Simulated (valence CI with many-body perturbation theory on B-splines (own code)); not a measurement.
**Bk⁹¹⁺: electric-dipole lines**

Calculated by configuration interaction combined with many-body perturbation theory (CI+MBPT): four valence electrons over a frozen Dirac-Fock core [He], radial functions for each j: 11 s, 11 p, 10 d, 8 f, 5 g, 2 h, with the one-electron correlation potential Σ1 (screened to all orders), the two-electron term Σ2, the three-electron term Σ3, Breit, model QED; selected single and double excitations, second order for the rest, scaled by the run's own slope (own B-spline code, finite nucleus).

The last digits are not significant, and no measured levels were compared; by estimate large intervals hold to a few tenths of a per cent, small ones and those within an open d or f shell to about a per cent. Among the levels kept, up to 990 cm⁻¹ of a level comes from second order outside the variational space, and about a tenth of that is noise between levels of different J, which matters for small intervals.

Lines 151 to 200 of 583 in falling wavelength, among levels below 29771 eV, chosen from the strongest by gf and those to the six lowest levels. Wavelengths and rates use the calculated energies. Electric multipoles are in the length gauge, E1 and E2 with the static RPA response of the core. Weak lines are less certain than strong ones. Lines between different terms over intervals too small for the method are left out, as are lines whose strength nearly cancels. Where a level lies close to another of its J and parity, the split of strength between their lines is uncertain. The highest levels of a list are the least certain.

Levels are named by their leading jj configuration (3d3/2^4 stands for four electrons in 3d with j = 3/2), which in mixed levels can hold well under half, so a name can repeat and another be missing. Letters in brackets count levels of one name in rising energy.

| λ vac (nm) | Upper | Lower | A (s⁻¹) | S (a.u.) with core polarisation | S without |
| --- | --- | --- | --- | --- | --- |
| 0.7311 | (2s^2 2p3/2 3d5/2) J=1 | (2s 2p1/2 2p3/2 3s) J=1 [c] | 2.43e+12 | 1.41e-03 | 1.41e-03 |
| 0.7304 | (2s 2p1/2 2p3/2 3d5/2) J=2 [c] | (2p1/2^2 2p3/2 3s) J=2 | 3.29e+12 | 3.17e-03 | 3.17e-03 |
| 0.7301 | (2s 2p1/2^2 3p3/2) J=2 | (2s 2p1/2^2 3s) J=1 | 1.70e+13 | 1.64e-02 | 1.64e-02 |
| 0.7289 | (2s 2p1/2 2p3/2 3d5/2) J=3 [c] | (2p1/2^2 2p3/2 3s) J=2 | 4.35e+12 | 5.82e-03 | 5.82e-03 |
| 0.7282 | (2s 2p1/2 2p3/2 3p3/2) J=2 [d] | (2s 2p1/2 2p3/2 3s) J=2 [c] | 9.10e+12 | 8.67e-03 | 8.67e-03 |
| 0.7274 | (2s^2 2p1/2 3p3/2) J=2 | (2s^2 2p1/2 3s) J=1 | 2.64e+13 | 2.51e-02 | 2.51e-02 |
| 0.7270 | (2s 2p1/2 2p3/2 3p3/2) J=1 [a] | (2s 2p1/2 2p3/2 3s) J=2 [a] | 4.73e+12 | 2.69e-03 | 2.69e-03 |
| 0.7268 | (2s 2p1/2 2p3/2 3p3/2) J=1 [c] | (2s 2p1/2 2p3/2 3s) J=1 [c] | 8.36e+12 | 4.75e-03 | 4.75e-03 |
| 0.7266 | (2s 2p1/2 2p3/2 3p3/2) J=0 [a] | (2s 2p1/2 2p3/2 3s) J=1 [a] | 2.24e+13 | 4.24e-03 | 4.24e-03 |
| 0.7266 | (2s^2 2p1/2 3p3/2) J=1 | (2s^2 2p1/2 3s) J=1 | 9.06e+12 | 5.14e-03 | 5.15e-03 |
| 0.7265 | (2s 2p1/2 2p3/2 3p3/2) J=1 [c] | (2s 2p1/2 2p3/2 3s) J=2 [c] | 2.63e+12 | 1.49e-03 | 1.49e-03 |
| 0.7252 | (2s^2 2p1/2 3p3/2) J=1 | (2s^2 2p1/2 3s) J=0 | 1.80e+13 | 1.01e-02 | 1.01e-02 |
| 0.7248 | (2s^2 2p3/2 3d5/2) J=1 | (2s 2p1/2 2p3/2 3s) J=0 | 7.63e+12 | 4.30e-03 | 4.30e-03 |
| 0.7240 | (2p1/2^2 2p3/2 3p3/2) J=2 | (2p1/2^2 2p3/2 3s) J=1 | 9.84e+12 | 9.21e-03 | 9.22e-03 |
| 0.7235 | (2s 2p1/2 2p3/2 3p3/2) J=2 [b] | (2s 2p1/2 2p3/2 3s) J=3 | 5.39e+12 | 5.04e-03 | 5.04e-03 |
| 0.7230 | (2s 2p1/2 2p3/2 3p3/2) J=0 [b] | (2s 2p1/2 2p3/2 3s) J=1 [b] | 2.07e+13 | 3.85e-03 | 3.85e-03 |
| 0.7222 | (2s 2p1/2 2p3/2 3d3/2) J=2 [b] | (2s 2p1/2 2p3/2 3p1/2) J=2 [a] | 1.52e+12 | 1.41e-03 | 1.41e-03 |
| 0.7216 | (2s 2p1/2 2p3/2 3p3/2) J=2 [d] | (2s 2p1/2 2p3/2 3s) J=1 [b] | 1.45e+13 | 1.34e-02 | 1.34e-02 |
| 0.7212 | (2s^2 2p3/2 3p3/2) J=2 | (2s^2 2p3/2 3s) J=1 | 1.39e+13 | 1.29e-02 | 1.29e-02 |
| 0.7207 | (2s 2p1/2^2 3p3/2) J=1 | (2s 2p1/2^2 3s) J=1 | 9.29e+12 | 5.15e-03 | 5.15e-03 |
| 0.7206 | (2s 2p1/2 2p3/2 3p3/2) J=1 [c] | (2s 2p1/2 2p3/2 3s) J=0 | 4.05e+12 | 2.24e-03 | 2.24e-03 |
| 0.7199 | (2s 2p1/2 2p3/2 3p3/2) J=1 [c] | (2s 2p1/2 2p3/2 3s) J=1 [b] | 9.26e+12 | 5.11e-03 | 5.11e-03 |
| 0.7181 | (2p1/2^2 2p3/2 3p3/2) J=2 | (2p1/2^2 2p3/2 3s) J=2 | 9.89e+12 | 9.04e-03 | 9.04e-03 |
| 0.7181 | (2s 2p1/2 2p3/2 3p3/2) J=2 [a] | (2s 2p1/2 2p3/2 3s) J=2 [a] | 1.02e+13 | 9.33e-03 | 9.33e-03 |
| 0.7167 | (2s^2 2p1/2 3d5/2) J=2 | (2s 2p1/2^2 3s) J=1 | 9.59e+12 | 8.71e-03 | 8.72e-03 |
| 0.7167 | (2s 2p1/2 2p3/2 3p3/2) J=3 [b] | (2s 2p1/2 2p3/2 3s) J=3 | 1.50e+13 | 1.91e-02 | 1.91e-02 |
| 0.7160 | (2s 2p1/2 2p3/2 3d3/2) J=1 [b] | (2s 2p1/2 2p3/2 3p1/2) J=2 [a] | 3.54e+12 | 1.92e-03 | 1.92e-03 |
| 0.7156 | (2s^2 2p3/2 3p3/2) J=2 | (2s^2 2p3/2 3s) J=2 | 1.39e+13 | 1.25e-02 | 1.25e-02 |
| 0.7144 | (2s 2p1/2 2p3/2 3p3/2) J=1 [d] | (2s 2p1/2 2p3/2 3s) J=0 | 5.26e+12 | 2.84e-03 | 2.84e-03 |
| 0.7137 | (2s 2p1/2 2p3/2 3p3/2) J=1 [d] | (2s 2p1/2 2p3/2 3s) J=1 [b] | 8.47e+12 | 4.56e-03 | 4.56e-03 |
| 0.7091 | (2p1/2^2 2p3/2 3p3/2) J=0 | (2p1/2^2 2p3/2 3s) J=1 | 2.80e+13 | 4.92e-03 | 4.92e-03 |
| 0.7067 | (2s 2p1/2 2p3/2 3p3/2) J=2 [b] | (2s 2p1/2 2p3/2 3s) J=2 [a] | 3.90e+12 | 3.39e-03 | 3.39e-03 |
| 0.7037 | (2s^2 2p3/2 3p3/2) J=0 | (2s^2 2p3/2 3s) J=1 | 2.89e+13 | 4.98e-03 | 4.98e-03 |
| 0.7002 | (2s 2p1/2 2p3/2 3p3/2) J=3 [c] | (2s 2p1/2 2p3/2 3s) J=2 [b] | 2.22e+12 | 2.63e-03 | 2.63e-03 |
| 0.6800 | (2s 2p1/2 2p3/2 3p3/2) J=1 [d] | (2s 2p1/2 2p3/2 3s) J=2 [b] | 2.88e+12 | 1.34e-03 | 1.34e-03 |
| 0.2659 | (2s^2 2p3/2^2) J=2 | (2s 2p1/2^2 2p3/2) J=1 | 6.64e+11 | 3.08e-05 | 3.08e-05 |
| 0.2587 | (2s^2 2p3/2^2) J=2 | (2s 2p1/2^2 2p3/2) J=2 | 7.15e+11 | 3.05e-05 | 3.06e-05 |
| 0.2390 | (2s 2p1/2^2 4p1/2) J=1 | (2s 2p1/2^2 3d3/2) J=2 | 7.59e+13 | 1.53e-03 | 1.53e-03 |
| 0.2389 | (2s^2 2p1/2 4p1/2) J=0 | (2s^2 2p1/2 3d3/2) J=1 | 9.14e+13 | 6.15e-04 | 6.15e-04 |
| 0.2388 | (2s 2p1/2^2 4p1/2) J=0 | (2s 2p1/2^2 3d3/2) J=1 | 9.43e+13 | 6.34e-04 | 6.34e-04 |
| 0.2386 | (2s^2 2p1/2 4p1/2) J=1 | (2s^2 2p1/2 3d3/2) J=2 | 6.67e+13 | 1.34e-03 | 1.34e-03 |
| 0.2382 | (2s 2p1/2^2 4s) J=1 | (2s^2 2p1/2 3d5/2) J=2 | 7.41e+13 | 1.48e-03 | 1.48e-03 |
| 0.2377 | (2s 2p1/2^2 4s) J=1 | (2s 2p1/2^2 3p3/2) J=1 | 4.41e+13 | 8.78e-04 | 8.77e-04 |
| 0.2371 | (2s^2 2p1/2 4s) J=0 | (2s^2 2p1/2 3p3/2) J=1 | 2.68e+14 | 1.76e-03 | 1.76e-03 |
| 0.2370 | (2s^2 2p1/2 4s) J=1 | (2s^2 2p1/2 3p3/2) J=1 | 4.43e+13 | 8.73e-04 | 8.73e-04 |
| 0.2370 | (2s 2p1/2^2 4s) J=0 | (2s 2p1/2^2 3p3/2) J=1 | 2.67e+14 | 1.76e-03 | 1.76e-03 |
| 0.2369 | (2s^2 2p1/2 4s) J=1 | (2s^2 2p1/2 3p3/2) J=2 | 2.24e+14 | 4.42e-03 | 4.41e-03 |
| 0.2367 | (2s 2p1/2^2 4s) J=1 | (2s 2p1/2^2 3p3/2) J=2 | 1.41e+14 | 2.76e-03 | 2.76e-03 |
| 0.2272 | (2s 2p1/2^2 4p3/2) J=1 | (2s 2p1/2^2 3d5/2) J=2 | 4.29e+13 | 7.45e-04 | 7.45e-04 |
| 0.2271 | (2s^2 2p1/2 4p3/2) J=1 | (2s^2 2p1/2 3d5/2) J=2 | 3.26e+13 | 5.65e-04 | 5.65e-04 |

The run behind this took 98 s of wall time on one thread of Arm Neoverse V1. The host was shared, so the time is rough.
